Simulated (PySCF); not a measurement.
Species: Pt(PH3)2(C2H4), C2H10P2Pt (singlet state).
Cartesian coordinates in Å at the PBE0-D3(BJ)/def2-SVP level; atoms count from 1:
```xyz
15
C2H10P2Pt angstrom
Pt    -0.0269   -0.0576   -0.0014
P      2.2533    0.2028   -0.0953
H      2.8861    1.1106   -0.9946
H      3.1043   -0.9028   -0.3811
H      2.9500    0.6336    1.0699
P     -0.8661    2.0724   -0.1965
H     -0.1532    3.1661   -0.7721
H     -1.2688    2.7616    0.9822
H     -2.0706    2.2898   -0.9241
C     -1.6662   -1.3823    0.1834
C     -0.4411   -2.1148    0.2328
H     -2.2398   -1.2251    1.1040
H     -2.2827   -1.4164   -0.7222
H     -0.1265   -2.7076   -0.6338
H     -0.0844   -2.5063    1.1927
```

Computed, not measured: PBE0-D3(BJ)/def2-SVP geometry optimisation, gas phase, def2 core potentials past Kr in PySCF 2.14.0.

(1) Which atoms are bound to Pt1, and at what distances?

(2) List the angles at Pt1.

(3) Describe the arrangement about Pt1 in numbers.

(4) What are the other bond lengths?

(5) Give some angles away from the centre.

Answers

(1) 4 atoms: C11 2.111 Å, C10 2.116 Å, P2 2.297 Å, P6 2.298 Å. The nearest atom not counted as bound is H15, at 2.72 Å (others tie with it).

(2) 
| angle | degrees | distance of the outer atoms (Å) |
| --- | --- | --- |
| P2–Pt1–C10 | 147.5 | 4.24 |
| P6–Pt1–C11 | 147.2 | 4.23 |
| P2–Pt1–C11 | 108.0 | 3.57 |
| P6–Pt1–C10 | 107.7 | 3.57 |
| P2–Pt1–P6 | 104.7 | 3.64 |
| C10–Pt1–C11 | 39.5 | 1.43 |

(3) Angles from 39.5° to 147.5°; τ4 = (360° − α − β)/141° = 0.46 with α and β the two widest (0 for a square, 1 for a tetrahedron). Some of the bound atoms are bonded to each other.

(4) P2–H3 and 5 like bonds 1.425 Å; C10–C11 1.428 Å; C10–H12 and 3 like bonds 1.096 Å.

(5) Pt1–C10–C11 70.1°.

Charge 0, singlet. Whether it is a minimum is left open (no frequencies).

On an Arm Neoverse V2 with one thread, on a shared host, this took 93 s wall and 0.55 GiB of memory at its peak. This is the geometry optimisation.
